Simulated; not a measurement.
Input (B3LYP-D3(BJ)/def2-TZVP):

Input:
```yaml
crystal:
  periodic: [false, false, false]
  atoms:
    - {symbol: C, position_ang: [-2.36464338, -0.07604197, -0.16493902]}
    - {symbol: C, position_ang: [-1.03623463, -0.43544721, 0.48993598]}
    - {symbol: C, position_ang: [0.14278060, 0.15825020, -0.27415114]}
    - {symbol: C, position_ang: [1.49197491, -0.20337895, 0.38848762]}
    - {symbol: C, position_ang: [2.64674567, 0.34160174, -0.35111882]}
    - {symbol: Cl, position_ang: [3.08234467, 1.96685363, -0.12714716]}
    - {symbol: H, position_ang: [-2.40212859, -0.45276513, -1.18474933]}
    - {symbol: H, position_ang: [-2.49592302, 1.00340178, -0.19438295]}
    - {symbol: H, position_ang: [-3.19327218, -0.50780269, 0.39124334]}
    - {symbol: H, position_ang: [-0.93229554, -1.52217029, 0.52830528]}
    - {symbol: H, position_ang: [-1.02566542, -0.06430874, 1.51710055]}
    - {symbol: H, position_ang: [0.04835814, 1.24523109, -0.30960644]}
    - {symbol: H, position_ang: [0.13967111, -0.21333055, -1.30088367]}
    - {symbol: H, position_ang: [1.57977865, -1.29209547, 0.42446901]}
    - {symbol: H, position_ang: [1.48678987, 0.18127903, 1.41069019]}
    - {symbol: H, position_ang: [2.98161808, -0.09600609, -1.27546981]}
basis:
  gaussian:
    orbitals: def2-TZVP
hamiltonian:
  xc: b3lyp
  dispersion: d3bj
magnetization: {spin_polarized: true, initial_magnetization: 1}
relax: {f_tol: 0.002, max_steps: 150}
```

Output:

```
Functional definition: B3LYP
integrals: 0.21 GiB planned
1603 factors; their error is unknown
0.34 GiB of the device are held for the grids
1.59 GiB of device memory are held for the factors and their scratch space
mean field: 1.74 GiB planned
mean field evaluation 1: about -17855.9980 eV, gradient 5.8e1 eV
mean field evaluation 2: about -17837.5440 eV, gradient 8.2e1 eV
mean field evaluation 4: about -17872.6074 eV, gradient 4.5e0 eV
mean field evaluation 8: about -17872.6990 eV, gradient 1.4e-1 eV
mean field evaluation 16: about -17872.6907 eV, gradient 7.1e-4 eV
mean field -17872.69067895 eV, -656.8092679067 hartree, gradient 5.4e-5 eV, S^2 0.754466; 0 other end points of the search recorded, 0 dependent functions left out
the calculation of the forces begins
reference -17872.69100703 eV, -656.8092799634 hartree; 29, 28 occupied and 223, 224 virtual orbitals, 1603 factors
relax step   1: F+E_penalty+E_count = -17873.28816215 eV  Δ(F+E_penalty+E_count) = +0.000e0 eV  max|allowed force component| = 5.055e-1 eV/Å  Δτ_max = 0.0000 Å  (33 SCF iters, accepted)
these checks for a lower state are left out or cut short: starts, cluster_reference, orbital_swaps, neighbouring_geometries, increment
integrals: 0.21 GiB planned
1603 factors; their error is unknown
0.33 GiB of the device are held for the grids
1.59 GiB of device memory are held for the factors and their scratch space
mean field: 1.73 GiB planned
mean field -17872.71387489 eV, -656.8101203417 hartree, gradient 1.8e-5 eV, S^2 0.754533; 0 other end points of the search recorded, 0 dependent functions left out
the calculation of the forces begins
reference -17872.71420518 eV, -656.8101324797 hartree; 29, 28 occupied and 223, 224 virtual orbitals, 1603 factors
relax step   2: F+E_penalty+E_count = -17873.30613280 eV  Δ(F+E_penalty+E_count) = -1.797e-2 eV  max|allowed force component| = 3.160e-1 eV/Å  Δτ_max = 0.0667 Å  (33 SCF iters, accepted)
these checks for a lower state are left out or cut short: starts, cluster_reference, orbital_swaps, neighbouring_geometries, increment
integrals: 0.20 GiB planned
1603 factors; their error is unknown
0.33 GiB of the device are held for the grids
1.59 GiB of device memory are held for the factors and their scratch space
mean field: 1.73 GiB planned
mean field evaluation 32: about -17872.7188 eV, gradient 6.3e-3 eV
mean field -17872.71877386 eV, -656.8103003755 hartree, gradient 1.3e-5 eV, S^2 0.754578; 0 other end points of the search recorded, 0 dependent functions left out
the calculation of the forces begins
reference -17872.71910462 eV, -656.8103125307 hartree; 29, 28 occupied and 223, 224 virtual orbitals, 1603 factors
relax step   3: F+E_penalty+E_count = -17873.31067285 eV  Δ(F+E_penalty+E_count) = -4.540e-3 eV  max|allowed force component| = 1.770e-1 eV/Å  Δτ_max = 0.0367 Å  (34 SCF iters, accepted)
these checks for a lower state are left out or cut short: starts, cluster_reference, orbital_swaps, neighbouring_geometries, increment
integrals: 0.21 GiB planned
1603 factors; their error is unknown
0.33 GiB of the device are held for the grids
1.59 GiB of device memory are held for the factors and their scratch space
mean field: 1.73 GiB planned
mean field -17872.71950649 eV, -656.8103272992 hartree, gradient 1.6e-5 eV, S^2 0.754573; 0 other end points of the search recorded, 0 dependent functions left out
the calculation of the forces begins
reference -17872.71983705 eV, -656.8103394471 hartree; 29, 28 occupied and 223, 224 virtual orbitals, 1603 factors
relax step   4: F+E_penalty+E_count = -17873.31240577 eV  Δ(F+E_penalty+E_count) = -1.733e-3 eV  max|allowed force component| = 5.477e-2 eV/Å  Δτ_max = 0.0417 Å  (33 SCF iters, accepted)
these checks for a lower state are left out or cut short: starts, cluster_reference, orbital_swaps, neighbouring_geometries, increment
integrals: 0.21 GiB planned
1603 factors; their error is unknown
0.33 GiB of the device are held for the grids
1.59 GiB of device memory are held for the factors and their scratch space
mean field: 1.73 GiB planned
mean field -17872.71978557 eV, -656.8103375552 hartree, gradient 1.7e-5 eV, S^2 0.754610; 0 other end points of the search recorded, 0 dependent functions left out
the calculation of the forces begins
reference -17872.72011610 eV, -656.8103497020 hartree; 29, 28 occupied and 223, 224 virtual orbitals, 1603 factors
relax step   5: F+E_penalty+E_count = -17873.31284670 eV  Δ(F+E_penalty+E_count) = -4.409e-4 eV  max|allowed force component| = 5.527e-2 eV/Å  Δτ_max = 0.0482 Å  (33 SCF iters, accepted)
these checks for a lower state are left out or cut short: starts, cluster_reference, orbital_swaps, neighbouring_geometries, increment
integrals: 0.21 GiB planned
1603 factors; their error is unknown
0.33 GiB of the device are held for the grids
1.59 GiB of device memory are held for the factors and their scratch space
mean field: 1.73 GiB planned
mean field -17872.71985906 eV, -656.8103402560 hartree, gradient 1.2e-5 eV, S^2 0.754608; 0 other end points of the search recorded, 0 dependent functions left out
the calculation of the forces begins
reference -17872.72018944 eV, -656.8103523969 hartree; 29, 28 occupied and 223, 224 virtual orbitals, 1603 factors
relax step   6: F+E_penalty+E_count = -17873.31340203 eV  Δ(F+E_penalty+E_count) = -5.553e-4 eV  max|allowed force component| = 1.577e-2 eV/Å  Δτ_max = 0.0255 Å  (34 SCF iters, accepted)
these checks for a lower state are left out or cut short: starts, cluster_reference, orbital_swaps, neighbouring_geometries, increment
integrals: 0.21 GiB planned
1603 factors; their error is unknown
0.33 GiB of the device are held for the grids
1.59 GiB of device memory are held for the factors and their scratch space
mean field: 1.74 GiB planned
mean field -17872.71976000 eV, -656.8103366156 hartree, gradient 1.0e-5 eV, S^2 0.754605; 0 other end points of the search recorded, 0 dependent functions left out
the calculation of the forces begins
reference -17872.72009031 eV, -656.8103487540 hartree; 29, 28 occupied and 223, 224 virtual orbitals, 1603 factors
relax step   7: F+E_penalty+E_count = -17873.31346198 eV  Δ(F+E_penalty+E_count) = -5.995e-5 eV  max|allowed force component| = 3.949e-3 eV/Å  Δτ_max = 0.0084 Å  (35 SCF iters, accepted)
these checks for a lower state are left out or cut short: starts, cluster_reference, orbital_swaps, neighbouring_geometries, increment
integrals: 0.21 GiB planned
1603 factors; their error is unknown
0.33 GiB of the device are held for the grids
1.59 GiB of device memory are held for the factors and their scratch space
mean field: 1.74 GiB planned
mean field evaluation 64: about -17872.7291 eV, gradient 1.6e-3 eV
mean field -17872.71967816 eV, -656.8103336079 hartree, gradient 1.0e-5 eV, S^2 0.754608; 0 other end points of the search recorded, 0 dependent functions left out
the calculation of the forces begins
reference -17872.72000844 eV, -656.8103457453 hartree; 29, 28 occupied and 223, 224 virtual orbitals, 1603 factors
relax step   8: F+E_penalty+E_count = -17873.31348800 eV  Δ(F+E_penalty+E_count) = -2.601e-5 eV  max|allowed force component| = 4.565e-3 eV/Å  Δτ_max = 0.0099 Å  (34 SCF iters, accepted)
these checks for a lower state are left out or cut short: starts, cluster_reference, orbital_swaps, neighbouring_geometries, increment
integrals: 0.21 GiB planned
1603 factors; their error is unknown
0.33 GiB of the device are held for the grids
1.59 GiB of device memory are held for the factors and their scratch space
mean field: 1.73 GiB planned
mean field -17872.71966095 eV, -656.8103329754 hartree, gradient 1.0e-5 eV, S^2 0.754609; 0 other end points of the search recorded, 0 dependent functions left out
the calculation of the forces begins
reference -17872.71999124 eV, -656.8103451133 hartree; 29, 28 occupied and 223, 224 virtual orbitals, 1603 factors
relax step   9: F+E_penalty+E_count = -17873.31349102 eV  Δ(F+E_penalty+E_count) = -3.021e-6 eV  max|allowed force component| = 2.708e-3 eV/Å  Δτ_max = 0.0026 Å  (35 SCF iters, accepted)
these checks for a lower state are left out or cut short: starts, cluster_reference, orbital_swaps, neighbouring_geometries, increment
integrals: 0.21 GiB planned
1603 factors; their error is unknown
0.33 GiB of the device are held for the grids
1.59 GiB of device memory are held for the factors and their scratch space
mean field: 1.74 GiB planned
mean field -17872.71968977 eV, -656.8103340345 hartree, gradient 1.0e-5 eV, S^2 0.754609; 0 other end points of the search recorded, 0 dependent functions left out
the calculation of the forces begins
reference -17872.72002008 eV, -656.8103461730 hartree; 29, 28 occupied and 223, 224 virtual orbitals, 1603 factors
relax step  10: F+E_penalty+E_count = -17873.31349121 eV  Δ(F+E_penalty+E_count) = -1.953e-7 eV  max|allowed force component| = 1.009e-3 eV/Å  Δτ_max = 0.0007 Å  (35 SCF iters, accepted)
integrals: 0.21 GiB planned
1603 factors; their error is unknown
0.33 GiB of the device are held for the grids
1.59 GiB of device memory are held for the factors and their scratch space
mean field: 1.74 GiB planned
mean field evaluation 96: about -17872.7285 eV, gradient 3.1e-1 eV
mean field -17872.71968977 eV, -656.8103340345 hartree, gradient 1.0e-5 eV, S^2 0.754609; 1 other end points of the search recorded, 0 dependent functions left out
the calculation of the forces begins
reference -17872.72002008 eV, -656.8103461730 hartree; 29, 28 occupied and 223, 224 virtual orbitals, 1603 factors
Total energy: -17873.31382152 eV, -656.8321679735 hartree
Atom 0 at    -2.388001    -0.067263    -0.149149 Å, force     0.000519     0.000329    -0.000493 eV/Å
Atom 1 at    -1.046705    -0.431924     0.480459 Å, force     0.000446    -0.000739     0.000862 eV/Å
Atom 2 at     0.141810     0.154310    -0.276167 Å, force    -0.000382     0.001009    -0.000723 eV/Å
Atom 3 at     1.494599    -0.213316     0.364493 Å, force    -0.000711    -0.000581     0.000490 eV/Å
Atom 4 at     2.671827     0.348770    -0.336407 Å, force    -0.000232     0.000170    -0.000105 eV/Å
Atom 5 at     3.000494     2.032370    -0.214471 Å, force    -0.000157    -0.000405     0.000039 eV/Å
Atom 6 at    -2.452609    -0.433847    -1.176368 Å, force    -0.000019    -0.000015    -0.000005 eV/Å
Atom 7 at    -2.527011     1.016000    -0.176148 Å, force    -0.000087     0.000085    -0.000062 eV/Å
Atom 8 at    -3.221114    -0.496307     0.410463 Å, force     0.000297    -0.000064     0.000138 eV/Å
Atom 9 at    -0.945966    -1.521347     0.524730 Å, force    -0.000046    -0.000190     0.000056 eV/Å
Atom 10 at    -1.020198    -0.081307     1.517225 Å, force    -0.000082     0.000026     0.000136 eV/Å
Atom 11 at     0.054837     1.243612    -0.314442 Å, force    -0.000061     0.000286    -0.000145 eV/Å
Atom 12 at     0.129112    -0.195322    -1.313155 Å, force     0.000092    -0.000003    -0.000115 eV/Å
Atom 13 at     1.598870    -1.302821     0.380573 Å, force     0.000258    -0.000004     0.000056 eV/Å
Atom 14 at     1.491818     0.123056     1.406684 Å, force    -0.000038     0.000084     0.000073 eV/Å
Atom 15 at     3.168137    -0.141394    -1.160536 Å, force     0.000201     0.000011    -0.000201 eV/Å
Dipole moment:    -0.188955    -0.268930    -0.020924 e Å
```
